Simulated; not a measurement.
Calculated with an electronic-structure code (gas phase, PBE0-D4/def2-TZVP geometries, no zero-point term in ΔE). CCSD(T)/CBS is the MP2 limit (def2-TZVPP, def2-QZVPP) plus CCSD(T) − MP2 in def2-TZVPP, frozen cores. def2 core potentials past Kr. For Sn outer-core shells are correlated without core-valence functions, which leaves a few kJ/mol of doubt a bond. Each species was taken in one conformer, which may not be the lowest.

Consider the substitution at a C–O bond: `C[O][SnH]([OH])[OH]` + `CSCO` → `COCSC` + `[OH][SnH]([OH])[OH]`.

```tsv
species	HF/def2-TZVPP energy (Eh)
`C[O][SnH]([OH])[OH]`	-479.45285
`CSCO`	-551.68727
`COCSC`	-590.72224
`[OH][SnH]([OH])[OH]`	-440.42381
```

Task: Work out ΔE.

Result: ΔE = (-590.72224) + (-440.42381) − (-479.45285) − (-551.68727) = -0.00593 Eh = -0.16 eV. CCSD(T)/CBS gives -0.19 eV.

Largest T1 diagnostic among the species: 0.014.

Leaving LDA and LC-ωPBE aside and taking each functional with its dispersion term where it has one, the values, not all of them listed here, spread over 0.02 eV, from B97M-V to BHLYP-D4. LDA lies −0.05 eV from PBE without D4. In def2-TZVPP, CCSD(T) changes the Hartree–Fock value by −0.04 eV (the triples alone add −0.01 eV) and MP2 changes it by −0.06 eV.

Wall times of runs on species here (8 to 13 atoms): PBE0-D4/def2-TZVPP single point (4 runs), 1.9 to 3.5 s each; CCSD(T)/def2-TZVPP single point (4 runs), 92 s to 4.4 min each. They ran on 2 to 4 threads of various AMD EPYC, Arm Neoverse and Intel Xeon processors. The hosts were shared, so the times are rough. The program was a development build.
